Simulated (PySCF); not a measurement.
Order these species by their calculated properties.

All species are isolated and taken at one optimised geometry, non-relativistic unless stated; the electronic structure was computed with PySCF and density fitting.

Dipoles, sizes and rotational constants follow the conformer. The torsions of the flexible species, by atom-mapped SMILES:
- `[CH3:1][NH:2][C:3]([CH3:4])([CH3:5])[SiH2:6][Si@@H:7]([CH3:8])[F:9]`: C1–N2–C3–C4 51°, N2–C3–Si6–Si7 -41°, C3–Si6–Si7–C8 84°
- `[CH3:1][N:2]([CH3:3])[SiH2:4][C@@H:5]([F:6])[CH2:7][CH2:8][SiH3:9]`: C1–N2–Si4–C5 165°, N2–Si4–C5–F6 87°, Si4–C5–C7–C8 -54°, C5–C7–C8–Si9 -175°
- `[CH3:1][C:2](=[O:3])[C@@H:4]1[C@H:5]([O:6][SiH3:7])[O:8][C@H:9]1[F:10]`: C1–C2–C4–C5 -76°, C4–C5–O6–Si7 -95°
- `[CH2:1]=[N:2][SiH2:3][O:4]/[C:5]([C:6]#[N:7])=[CH:8]/[CH3:9]`: C1–N2–Si3–O4 -127°, N2–Si3–O4–C5 55°, Si3–O4–C5–C6 4°
- `[CH3:1][O:2][CH2:3][O:4][SiH:5]([SiH3:6])[SiH3:7]`: C1–O2–C3–O4 -73°, O2–C3–O4–Si5 -62°, C3–O4–Si5–Si6 43°
- `[F:1][Si@:2]1([P:3]([SiH3:4])[SiH3:5])[CH2:6][CH2:7][SiH2:8]1`: F1–Si2–P3–Si4 171°
- `[N:1]#[C:2][Si@@H:3]([CH:4]=[O:5])/[CH:6]=[CH:7]\[CH2:8][NH2:9]`: C2–Si3–C4–O5 150°, C2–Si3–C6–C7 -84°, C6–C7–C8–N9 26°, H–N9–C8–C7 78°, H–N9–C8–C7 -161°
- `[CH2:1]=[CH:2][N:3]([SiH2:4][C:5]#[N:6])[C:7]([CH3:8])=[O:9]`: C1–C2–N3–Si4 30°, C2–N3–Si4–C5 -112°, C2–N3–C7–C8 2°
- `[CH3:1]/[C:2]([C:3]#[N:4])=[N:5]/[SiH2:6][CH2:7][CH:8]=[O:9]`: C2–N5–Si6–C7 123°, N5–Si6–C7–C8 171°, Si6–C7–C8–O9 -90°
- `[F:1][CH2:2]/[C:3]([F:4])=[C:5]1/[CH:6]=[CH:7][CH2:8][O:9][SiH2:10]1`: F1–C2–C3–F4 162°

The conformers of `O=C[C@@H]1C[SiH2]CO[C@H](F)O1` aren't listed.

(1) Rank by HOMO–LUMO gap, lowest first (PBE0/pcSseg-1 at GFN2-xTB geometries).
A. `C/C=C(/O[SiH2]N=C)C#N`
B. `[SiH2]([Si@@H](C)F)C(NC)(C)C`
C. `O=C[C@@H]1C[SiH2]CO[C@H](F)O1`
D. `F[Si@]1(P([SiH3])[SiH3])CC[SiH2]1`
E. `CN(C)[SiH2][C@@H](F)CC[SiH3]`
F. `CC(=O)[C@@H]1[C@@H](O[C@H]1F)O[SiH3]`
G. `C([Si@@H](C=O)/C=C\CN)#N`
H. `COCO[SiH]([SiH3])[SiH3]`

(2) Rank by smallest rotational constant, highest first (GFN2-xTB).
A. `C=CN([SiH2]C#N)C(C)=O`
B. `CN(C)[SiH2][C@@H](F)CC[SiH3]`
C. `F[Si@]1(P([SiH3])[SiH3])CC[SiH2]1`
D. `C=N[SiH2]O/C(C#N)=C/C`
E. `C=[C]c1nc(C)co1` [radical]
F. `N#C[Si@@H](C=O)/C=C\CN`

(3) By how much do the two ends of that ranking differ?

(4) Rank by dipole moment, lowest first (PBE0/pcSseg-1 at GFN2-xTB geometries).
A. `C=N[SiH2]O/C(=C/C)C#N`
B. `N#C[Si@@H](C=O)/C=C\CN`
C. `CN([SiH2][C@H](CC[SiH3])F)C`
D. `CC(=O)[C@@H]1[C@H](O[SiH3])O[C@H]1F`
E. `C/C(C#N)=N/[SiH2]CC=O`
F. `[Si@]1(F)(CC[SiH2]1)P([SiH3])[SiH3]`
G. `C=CN([SiH2]C#N)C(C)=O`
H. `COCO[SiH]([SiH3])[SiH3]`

(5) Rank by HOMO energy, highest first (PBE0/pcSseg-1 at GFN2-xTB geometries).
A. `COCO[SiH]([SiH3])[SiH3]`
B. `O=C[C@@H]1C[SiH2]CO[C@H](F)O1`
C. `N#C[Si@@H](C=O)/C=C\CN`
D. `C(/C)(=N\[SiH2]CC=O)C#N`
E. `FC/C(F)=C1\[SiH2]OCC=C1`

(6) By how much do the two ends of that ranking differ?

## Answers

(1) G (5.59 eV), A (5.79 eV), D (6.05 eV), B (6.41 eV), C (6.59 eV), F (6.81 eV), E (7.06 eV), H (7.23 eV).

(2) E (1.109 GHz), F (1.006 GHz), A (0.862 GHz), D (0.725 GHz), C (0.504 GHz), B (0.397 GHz).

(3) By 0.712 GHz, between `C=[C]c1nc(C)co1` [doublet state] and `CN(C)[SiH2][C@@H](F)CC[SiH3]`.

(4) A (1.03 D), H (1.39 D), C (1.66 D), F (1.95 D), D (2.62 D), E (3.26 D), B (3.59 D), G (5.84 D).

(5) E (-6.67 eV), C (-6.87 eV), D (-7.44 eV), B (-7.66 eV), A (-7.93 eV).

(6) By 1.26 eV, between `FC/C(F)=C1/C=CCO[SiH2]1` and `COCO[SiH]([SiH3])[SiH3]`.

Run times: 12 timed runs behind this (inputs of 14 to 25 atoms) needed 60 s to 2 min of wall time each (median 93 s), on one thread of various Arm Neoverse and Intel Xeon processors. The hosts were shared, so the times are rough.
